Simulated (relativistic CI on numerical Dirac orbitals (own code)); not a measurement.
## Slater and spin-orbit integrals, Ts70+

These numbers are calculated, not measured: Dirac-Coulomb-Breit CI, KLI orbitals optimised for each configuration, model QED, unscaled Slater integrals (own radial code, finite nucleus).

Slater integrals F^k, G^k are unscaled and averaged over j, outside the closed core [Ar] 3d10; ζ comes from projecting the Hamiltonian with its Breit term on Σ l·s of the shell.

- 4s²4p⁶4d¹⁰4f: ζ(4f) = 135570 cm⁻¹; <r>(4f) = 0.2076, <r^2>(4f) = 0.04863 (bohr units).
- 4s²4p⁶4d⁹4f²: ζ(4d) = 593730, F^2(4f,4f) = 517550, F^4(4f,4f) = 341060, F^6(4f,4f) = 250680, F^2(4d,4f) = 441570, F^4(4d,4f) = 285390, G^1(4d,4f) = 422200, G^3(4d,4f) = 299520, G^5(4d,4f) = 222640, ζ(4f) = 134920 cm⁻¹; <r>(4d) = 0.2271, <r^2>(4d) = 0.05923, <r>(4f) = 0.2078, <r^2>(4f) = 0.04873 (bohr units).
- 4s²4p⁵4d¹⁰4f²: ζ(4p) = 6.0891e+06, F^2(4f,4f) = 517610, F^4(4f,4f) = 341100, F^6(4f,4f) = 250710, F^2(4p,4f) = 454380, G^2(4p,4f) = 349720, G^4(4p,4f) = 258920, ζ(4f) = 134650 cm⁻¹; <r>(4p) = 0.2212, <r^2>(4p) = 0.05612, <r>(4f) = 0.2078, <r^2>(4f) = 0.04871 (bohr units).

Averages of the first 10 configurations, taken without configuration mixing, which lowers the lowest level and can move excited configurations by several eV; other configurations of the list can lie among them:

```
 Configuration  Parity  States  Average energy above the lowest level (eV)
  4s²4p⁶4d¹⁰4f     odd      14                                        34.5
  4s²4p⁶4d⁹4f²    even     910                                       569.9
  4s²4p⁶4d¹⁰5s    even       2                                       888.2
 4s²4p⁵4d¹⁰4f²     odd     546                                      1448.6
 4s²4p⁴4d¹⁰4f³     odd    5460                                      2864.8
  4s²4p⁶4d¹⁰5p     odd       6                                      1329.5
 4s²4p⁶4d⁹4f5s     odd     280                                      1417.5
4s²4p⁶4d⁸4f²5s    even    8190                                      1952.0
  4s4p⁶4d¹⁰4f²    even     182                                      2458.9
  4s²4p⁶4d⁹5s²    even      10                                      2286.3
```

Time and hardware: the run behind this took 1.2 s of wall time on one thread (processor not recorded).
